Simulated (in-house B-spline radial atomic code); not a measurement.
Radial electron density of the oganesson ion Og⁷⁺, [Rn] 5f14 6d10 7s1. Method: scalar-relativistic (X2C) RPBE, spin-polarised, spherical fractional occupations, Fermi nucleus of rms radius 6.13519 fm. Calculated with a B-spline radial code for spherical atoms.

One-electron X2C: radii and densities carry no picture-change correction, so inner-shell <1/r> comes out high (for 1s by about 2 % at Z = 33, 5 % at 54, 10 % at 75, 30 % at 118) and <r> low.

Columns: r (bohr), 4πr²n(r) (electrons per bohr), bar.

```
0.000169    40.55 #######
0.000212    51.06 #########
0.000264    62.58 ###########
 0.00033    75.81 #############
0.000412    90.55 ################
0.000515      107 ##################
0.000642    124.8 ######################
0.000802    143.9 #########################
   0.001    163.7 ############################
 0.00125    183.8 ################################
 0.00156    202.4 ###################################
 0.00195    218.5 ######################################
 0.00244      230 ########################################
 0.00304    234.8 #########################################
  0.0038    231.3 ########################################
 0.00474    219.3 ######################################
 0.00592      200 ###################################
 0.00739    178.2 ###############################
 0.00923    161.6 ############################
  0.0115    158.9 ###########################
  0.0144    176.2 ##############################
   0.018    209.9 ####################################
  0.0224    243.1 ##########################################
   0.028    254.7 ############################################
   0.035    233.9 ########################################
  0.0437    201.9 ###################################
  0.0546    198.3 ##################################
  0.0681    231.7 ########################################
  0.0851    252.8 ############################################
   0.106    219.5 ######################################
   0.133      176 ##############################
   0.166    186.3 ################################
   0.207    197.7 ##################################
   0.258    147.2 #########################
   0.322    92.14 ################
   0.403    86.67 ###############
   0.503    84.31 ###############
   0.628    59.98 ##########
   0.784    39.14 #######
   0.979    28.36 #####
    1.22    18.95 ###
    1.53    9.457 ##
    1.91    3.274 #
    2.38    0.721 
    2.97  0.08674 
    3.71 0.004534 
    4.63 8.975e-05 
    5.79 3.981e-07
```

On this grid the curve has 4 maxima, near 0.00304, 0.028, 0.0851, 0.207 bohr.

The 7s up radial function P(r) = rR(r), positive near the nucleus:

```tsv
r (bohr)	P
0.000169	0.07072
0.000264	0.08764
0.000412	0.1049
0.000642	0.1221
0.001	0.1375
0.00156	0.1481
0.00244	0.1479
0.0038	0.1282
0.00592	0.07858
0.00923	-0.006024
0.0144	-0.1073
0.0224	-0.1585
0.035	-0.06233
0.0546	0.1548
0.0851	0.1592
0.133	-0.2059
0.207	-0.123
0.322	0.3799
0.503	-0.2117
0.784	-0.4087
1.22	0.7024
1.91	0.8252
2.97	0.2008
4.63	0.00798
```

Timing: the calculation behind this needed 0.26 s of wall time on one thread (processor not recorded).
